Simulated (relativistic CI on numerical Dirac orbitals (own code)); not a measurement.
# Inner-shell lines of Ga+

Method of calculation: Dirac-Coulomb-Breit CI, orbitals from a KLI potential per configuration, model QED, unscaled Slater integrals (own radial code, finite nucleus).

Configurations in the expansion (outside the closed core 1s2 2p6 3s2 3p6 3d10): 2s²4s², 2s4s²4p, 2s4s²5p, 2s4s4p5p, 2s²4s4p, 2s4s4p². Levels of other configurations are missing.

The table holds the strongest lines. The upper levels have an inner-shell vacancy. Auger decay, open to those above the ionisation limit, is not computed, and radiative decays to configurations outside the model are missing too. Absolute energies can be off by a few tenths of a per cent, and with unscaled integrals term splittings come out 10 to 25 % too wide, so close lines can change order. LS names give the leading component, which can be well under half, for lower levels too. Brackets number the levels in order of energy.

| λ (Å) | Upper | Lower | A (s⁻¹) | gA (s⁻¹) |
| --- | --- | --- | --- | --- |
| 9.48231 | 2s4s4p² ¹D2 [19] | 2s²4s4p ¹P°1 [5] | 1.52e+11 | 7.61e+11 |
| 9.47945 | 2s4s²4p ³P°1 [7] | 2s²4s² ¹S0 [1] | 1.02e+11 | 3.05e+11 |
| 9.47838 | 2s4s4p² ³P1 [14] | 2s²4s4p ³P°2 [4] | 2.48e+11 | 7.43e+11 |
| 9.47806 | 2s4s4p² ³P0 [13] | 2s²4s4p ³P°1 [3] | 6.00e+11 | 6.00e+11 |
| 9.47763 | 2s4s²4p ¹P°1 [9] | 2s²4s² ¹S0 [1] | 4.73e+11 | 1.42e+12 |
| 9.47758 | 2s4s4p² ³P1 [14] | 2s²4s4p ³P°1 [3] | 1.47e+11 | 4.41e+11 |
| 9.47748 | 2s4s4p² ³P2 [15] | 2s²4s4p ³P°2 [4] | 4.38e+11 | 2.19e+12 |
| 9.47719 | 2s4s4p² ³P1 [14] | 2s²4s4p ³P°0 [2] | 2.01e+11 | 6.02e+11 |
| 9.47669 | 2s4s4p² ³P2 [15] | 2s²4s4p ³P°1 [3] | 1.51e+11 | 7.54e+11 |
| 9.47068 | 2s4s4p² ¹S0 [25] | 2s²4s4p ¹P°1 [5] | 1.54e+11 | 1.54e+11 |
| 9.46392 | 2s4s4p² ³P1 [26] | 2s²4s4p ¹P°1 [5] | 3.25e+11 | 9.76e+11 |
| 9.46304 | 2s4s4p² ¹P1 [28] | 2s²4s4p ¹P°1 [5] | 4.54e+11 | 1.36e+12 |
| 9.45745 | 2s4s4p² ³D2 [17] | 2s²4s4p ³P°2 [4] | 6.56e+10 | 3.28e+11 |
| 9.45728 | 2s4s4p² ³D3 [18] | 2s²4s4p ³P°2 [4] | 2.70e+11 | 1.89e+12 |
| 9.45676 | 2s4s4p² ³D1 [16] | 2s²4s4p ³P°1 [3] | 1.06e+11 | 3.18e+11 |
| 9.45666 | 2s4s4p² ³D2 [17] | 2s²4s4p ³P°1 [3] | 1.94e+11 | 9.70e+11 |
| 9.45638 | 2s4s4p² ³D1 [16] | 2s²4s4p ³P°0 [2] | 1.40e+11 | 4.20e+11 |
| 9.44579 | 2s4s4p² ³S1 [24] | 2s²4s4p ³P°2 [4] | 1.28e+11 | 3.85e+11 |
| 9.445 | 2s4s4p² ³S1 [24] | 2s²4s4p ³P°1 [3] | 8.47e+10 | 2.54e+11 |
| 9.43411 | 2s4s4p² ³P2 [29] | 2s²4s4p ³P°2 [4] | 7.13e+10 | 3.56e+11 |
| 9.43332 | 2s4s4p² ³P2 [29] | 2s²4s4p ³P°1 [3] | 2.08e+10 | 1.04e+11 |
| 9.42727 | 2s4s4p5p ¹P1 [52] | 2s²4s4p ¹P°1 [5] | 3.87e+10 | 1.16e+11 |
| 9.4121 | 2s4s²5p ¹P°1 [23] | 2s²4s² ¹S0 [1] | 6.37e+10 | 1.91e+11 |
| 9.40305 | 2s4s4p5p ³D1 [37] | 2s²4s4p ³P°0 [2] | 7.95e+10 | 2.39e+11 |
| 9.40287 | 2s4s4p5p ³D2 [40] | 2s²4s4p ³P°1 [3] | 9.19e+10 | 4.60e+11 |
| 9.40253 | 2s4s4p5p ³D3 [43] | 2s²4s4p ³P°2 [4] | 8.71e+10 | 6.10e+11 |
| 9.40249 | 2s4s4p5p ³P0 [41] | 2s²4s4p ³P°1 [3] | 1.28e+11 | 1.28e+11 |
| 9.4024 | 2s4s4p5p ³P2 [44] | 2s²4s4p ³P°2 [4] | 1.01e+11 | 5.06e+11 |
| 9.40232 | 2s4s4p5p ³P1 [42] | 2s²4s4p ³P°1 [3] | 7.00e+10 | 2.10e+11 |
| 9.4005 | 2s4s4p5p ³P1 [47] | 2s²4s4p ³P°2 [4] | 4.64e+10 | 1.39e+11 |
| 9.40033 | 2s4s4p5p ³P2 [48] | 2s²4s4p ³P°2 [4] | 1.91e+10 | 9.54e+10 |
| 9.39899 | 2s4s4p5p ³D3 [51] | 2s²4s4p ³P°2 [4] | 2.51e+10 | 1.75e+11 |
| 9.39734 | 2s4s4p5p ¹D2 [59] | 2s²4s4p ¹P°1 [5] | 7.35e+10 | 3.68e+11 |
| 9.39691 | 2s4s4p5p ¹P1 [60] | 2s²4s4p ¹P°1 [5] | 9.29e+10 | 2.79e+11 |
| 9.39672 | 2s4s4p5p ³P1 [62] | 2s²4s4p ¹P°1 [5] | 5.77e+10 | 1.73e+11 |

Run time: the run behind this took 1 s (wall time) on one thread (processor not recorded).
